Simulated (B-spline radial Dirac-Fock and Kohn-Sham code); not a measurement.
The Hs atom: differential elastic cross section for electrons at 3 keV

Method: relativistic (Dirac) partial waves in the static field of the Dirac-Fock atom with Furness-McCarthy exchange, without polarisation or absorption potentials. Computed with a B-spline atomic structure program.

```
θ (°)  dσ/dΩ (Å²/sr)  Sherman function
    0           72.3             0.000
    1           66.9             0.000
    2           53.8             0.000
    3           38.8             0.000
    5           17.3            -0.001
    7           7.64            -0.002
   10           2.77            -0.003
   15          0.856             0.001
   20          0.398             0.017
   25          0.226             0.031
   30          0.140             0.024
   40         0.0631            -0.076
   50         0.0382            -0.109
   60         0.0294             0.076
   70         0.0207             0.265
   80         0.0106             0.251
   90        0.00604            -0.385
  100         0.0117            -0.368
  110         0.0211            -0.095
  120         0.0214             0.082
  130        0.00955             0.313
  140       0.000672             0.329
  150         0.0170            -0.263
  160         0.0635            -0.113
  170          0.117            -0.046
  180          0.140             0.000
```

The total elastic cross section is 2.02 Å², the first transport cross section 0.295 Å² and the second, weighted with (3/2) sin²θ, 0.310 Å². The mean deflection is ⟨1 − cos θ⟩ = 0.146, and 6.2 % of the collisions scatter beyond 90°.

On this grid of angles the cross section has minima near 90°, 140°.
